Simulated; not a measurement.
Consider the redistribution: `[CH3][Zn][CH2]F` + `[NH2][Ge][O][SiH3]` → `[NH2][Zn][CH2]F` + `[CH3][Ge][O][SiH3]`.

Isolated molecules relaxed with PBE0-D4/def2-TZVP; ΔE leaves out vibrations. CCSD(T)/CBS is the MP2 limit (def2-TZVPP, def2-QZVPP) plus CCSD(T) − MP2 in def2-TZVPP, frozen cores. DFT in def2-TZVPP. B3LYP here is the variant with VWN-RPA as its local correlation; programs differ in this. For Ge outer-core shells are correlated without core-valence functions, which leaves a few kJ/mol of doubt a bond. Scalar relativity is left out up to krypton. Each species was taken in one conformer, which may not be the lowest.

```
             level  ΔE (kJ/mol)  difference from CCSD(T)/CBS
            PBE-D4         59.5                          4.1
         r2SCAN-D4         61.8                          6.4
          B3LYP-D4         60.0                          4.6
           ωB97M-V         60.5                          5.1
            B2PLYP         59.7                          4.3
               PBE         59.9                          4.5
            r2SCAN         61.9                          6.5
              PBE0         59.8                          4.4
             B3LYP         60.6                          5.2
    MP2/def2-TZVPP         58.7                          3.3
   CCSD/def2-TZVPP         55.7                          0.3
     HF/def2-QZVPP         55.2                         -0.2
    MP2/def2-QZVPP         57.3                          1.9
SCS-MP2/def2-QZVPP         56.2                          0.8
     MP2/CBS(def2)         57.3                          1.9
    CCSD/CBS(def2)         54.3                         -1.1
       CCSD(T)/CBS         55.4                            0
```

Largest T1 diagnostic among the species: 0.015.

CCSD(T)/CBS has its own doubt, a few kJ/mol and more with outer-core shells, so smaller differences from it don't rank the levels.

Wall times of runs on species here (8 to 10 atoms): PBE-D4/def2-TZVPP single point (4 runs), 1.6 to 4.9 s each on 2 to 4 threads; r2SCAN-D4/def2-TZVPP single point (4 runs), 2.8 to 8 s each on 2 to 4 threads; MP2/def2-QZVPP single point (2 runs), 11 to 13 s each on 2 to 4 threads, plus one NVIDIA H100 GPU for one of the runs; PBE0-D4/def2-TZVP vibrational analysis (3 runs), 77 s to 7.9 min each on 2 to 4 threads. They ran on Arm Neoverse V2 or Intel Xeon 6975P-C (where recorded). Some hosts and some GPUs were shared, so the times are rough. The program was a development build.
